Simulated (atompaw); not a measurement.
# Building the PAW (atompaw) potential for erbium (Er) (PBEsol, scalar-relativistic).

| Property | Result |
| --- | --- |
| Element | erbium |
| Generator | atompaw 4.2.0.5 |
| Type | PAW |
| Functional | PBEsol |
| Relativity | scalar-relativistic |
| Frozen core | [Kr] |
| Valence charge | 32 |
| Reference configuration | 4d10 4f12 5s2 5p6 5d0 6s1.5 6p0 (charge +0.5) |
| Partial waves | 5s (bound): rc 1.80 bohr; 6s (bound): rc 2.00 bohr; 5p (bound): rc 1.75 bohr; 6p (bound, empty): rc 2.00 bohr; 4d (bound): rc 1.05 bohr; 5d (bound, empty): rc 2.00 bohr; 4f (bound): rc 0.90 bohr; 4f channel at 1.5 Ry: rc 0.90 bohr |
| Local potential | bessel scheme, radius 1.50 bohr |
| Core correction | smooth core density matched at 1.65 bohr |
| Augmentation charge | besselshape compensation charge, radius 1.70 bohr; PAW radius 2.00 bohr; waves and projectors: custom polynom2 7 10 vanderbiltortho |

All-electron outer shells of the reference configuration (PBEsol, scalar-relativistic, ld1.x):

```
shell  level (eV)  outermost node (bohr)  outermost maximum (bohr)
   4s     -428.66                   0.27                      0.47
   4p     -317.36                   0.27                      0.49
   4d     -168.36                   0.25                      0.51
   5s      -55.08                   0.60                      1.11
   5p      -29.59                   0.65                      1.28
   6s       -6.37                   1.51                      3.26
   4f       -6.32                      –                      0.51
   5d       -3.66                   0.73                      2.02
   6p       -3.19                   1.85                      4.34
```

**Question.** Is the overlap operator S = 1 + Σ q|β⟩⟨β| positive definite (Bessel basis up to 400 Ry)?

**Answer.** Yes: its lowest eigenvalue is 0.31 (s channel).

A Bessel basis up to 400 Ry misses an occupied level by 0.48 Ry, so cutoffs and ghosts were not judged.

Run time: the atompaw run behind this took 15 s of wall time on one thread (processor not recorded).
